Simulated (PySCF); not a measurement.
Match the calculated data to a structure.

All candidates are C7H11BO.

| technique | computed result |
| --- | --- |
| UV, strongest line | among the 10 lowest singlet transitions: S8 at 7.35 eV (169 nm, f = 0.064) [TDDFT CAM-B3LYP/def2-SVPD] |
| Valence photoelectron | vertical ionisation energy: 9.34 eV [ΔSCF CAM-B3LYP/def2-SVPD] |
| 13C NMR | chemical shifts (computed TMS as zero) by class: 88.7 (1 C), 87.0 (1 C), 74.6 (1 C), 57.2 (1 C), 33.4 (1 C), 30.7 (1 C), 25.8 (1 C) ppm [GIAO PBE0/pcSseg-1] |
| 1H NMR | chemical shifts (computed TMS as zero) by class: 6.38 (1 H), 3.38 (3 H), 3.38 (1 H), 3.12 (1 H), 2.16 (1 H), 1.90 (1 H), 1.89 (1 H), 1.87 (1 H), 0.54 (1 H) ppm [GIAO PBE0/pcSseg-1] |
| Polarisability | 96.4 au [CAM-B3LYP/def2-SVPD] |
| Rotational structure | rotational constants A, B, C: 2.196, 1.527, 1.115 GHz [PBE0-D3(BJ)/def2-SVP] |
| Dipole | 0.97 D [CAM-B3LYP/def2-SVPD] |
| UV, first state | lowest singlet excitation: 5.36 eV (231 nm, f = 0.036) [TDDFT CAM-B3LYP/def2-SVPD] |

Gas-phase values; electronic properties from PySCF, density fitting. Levels stand in brackets. Isolated species at its PBE0-D3(BJ)/def2-SVP geometry (one conformer only). NMR values are class means; diastereotopic atoms form classes of their own.

Question: Which candidate is it?
A. `C#C[C@H]1CCCB1OC`
B. `C=C(C#CC)CBOC`
C. `CCCBc1ccco1`
D. `C#C[C@@H]1BCC[C@H]1OC`
E. `C#C[C@@H]1BCC[C@@H]1OC`

Answer: E. It is `C#C[C@@H]1BCC[C@@H]1OC`. Numbering: `[CH:1]#[C:2][C@@H:3]1[BH:4][CH2:5][CH2:6][C@@H:7]1[O:8][CH3:9]`. 7 carbons fall into 7 classes; from least to most shielded: terminal alkyne carbon [C1] (88.7 ppm), ring sp3 carbon bound to oxygen [C7] (87.0 ppm), alkyne carbon [C2] (74.6 ppm), methoxy carbon [C9] (57.2 ppm), ring sp3 carbon bound to boron [C3] (33.4 ppm), ring CH2 carbon [C6] (30.7 ppm), ring sp3 carbon bound to boron [C5] (25.8 ppm). Hydrogen classes from least to most shielded: 1 H on a three-coordinate boron, B4 (6.38 ppm), 3 H on a methoxy carbon, C9 (3.38 ppm, a mean of values up to 0.8 ppm apart in this geometry), 1 H on an sp3 carbon bound to oxygen, C7 (3.38 ppm), 1 H on an sp3 carbon bound to boron, C3 (3.12 ppm), 1 H on a terminal alkyne carbon, C1 (2.16 ppm), 1 H on a ring CH2 carbon, C6 (1.90 ppm), 1 H on a ring CH2 carbon, C6 (1.89 ppm), 1 H on an sp3 carbon bound to boron, C5 (1.87 ppm), 1 H on an sp3 carbon bound to boron, C5 (0.54 ppm). The first electron is taken from the HOMO, whose largest Löwdin shares are 0.28 on the ether oxygen, 0.17 on the terminal alkyne carbon, 0.14 on an sp3 carbon bound to boron and 0.13 on the alkyne carbon. The optimised geometry has point group C1 and is an asymmetric top.

The others, at the same levels:
- `C#C[C@H]1CCCB1OC` fails: its computed 13C shifts are 87.7 (1 C), 74.7 (1 C), 58.5 (1 C), 35.8 (1 C), 25.7 (1 C), 22.6 (1 C), 15.5 (1 C) ppm, 1H shifts are 3.86 (3 H), 1.86 (1 H), 1.86 (1 H), 1.85 (1 H), 1.75 (1 H), 1.69 (1 H), 1.30 (1 H), 1.13 (1 H), 0.35 (1 H) ppm and lowest singlet excitation is 5.95 eV (208 nm, f = 0.021) (against 5.36 eV).
- `C=C(C#CC)CBOC` fails: its computed 13C shifts are 136.6 (1 C), 128.1 (1 C), 94.2 (1 C), 86.8 (1 C), 62.6 (1 C), 36.8 (1 C), 5.5 (1 C) ppm, 1H shifts are 5.43 (1 H), 5.32 (1 H), 5.20 (1 H), 3.97 (3 H), 2.03 (3 H), 1.81 (2 H) ppm and vertical ionisation energy is 8.32 eV (against 9.34 eV).
- `C#C[C@@H]1BCC[C@H]1OC` fails: its computed 13C shifts are 89.8 (1 C), 85.8 (1 C), 74.6 (1 C), 58.6 (1 C), 46.5 (1 C), 30.4 (1 C), 29.0 (1 C) ppm, 1H shifts are 7.51 (1 H), 3.39 (3 H), 3.37 (1 H), 2.32 (1 H), 1.97 (1 H), 1.94 (1 H), 1.91 (1 H), 1.03 (1 H), 0.63 (1 H) ppm and rotational constant A is 1.856 GHz (against 2.196 GHz).
- `CCCBc1ccco1` fails: its computed 13C shifts are 170.2 (1 C), 155.0 (1 C), 140.0 (1 C), 117.3 (1 C), 29.2 (1 C), 24.4 (1 C), 19.2 (1 C) ppm, 1H shifts are 7.73 (1 H), 7.44 (1 H), 6.70 (1 H), 6.62 (1 H), 1.72 (2 H), 1.71 (2 H), 0.91 (3 H) ppm and lowest singlet excitation is 5.04 eV (246 nm, f = 0.414) (against 5.36 eV).

Each candidate is one conformer, not necessarily the lowest. Dipoles, sizes and rotational constants follow the conformer. The torsions of the flexible species, by atom-mapped SMILES:
- `[CH2:1]=[C:2]([C:3]#[C:4][CH3:5])[CH2:6][BH:7][O:8][CH3:9]`: C1–C2–C6–B7 106°, C2–C6–B7–O8 -132°, C6–B7–O8–C9 180°
- `[CH3:1][CH2:2][CH2:3][BH:4][c:5]1[cH:6][cH:7][cH:8][o:9]1`: C1–C2–C3–B4 67°, C2–C3–B4–C5 -158°, C3–B4–C5–C6 -176°

The conformers of `C#C[C@@H]1BCC[C@@H]1OC`, `C#C[C@H]1CCCB1OC` and `C#C[C@@H]1BCC[C@H]1OC` aren't listed.

Wall-clock times with 20 atoms in the input: PBE0/pcSseg-1 NMR shielding (5 runs), 36 to 85 s each; PBE0-D3(BJ)/def2-SVP geometry optimisation (2 runs), 4.7 to 4.8 min each; TDDFT CAM-B3LYP/def2-SVPD (4 runs), 3.8 to 15 min each. They ran on one thread of Arm Neoverse N1 or Arm Neoverse V1. Each time covers all that its run computed. The hosts were shared with other jobs.
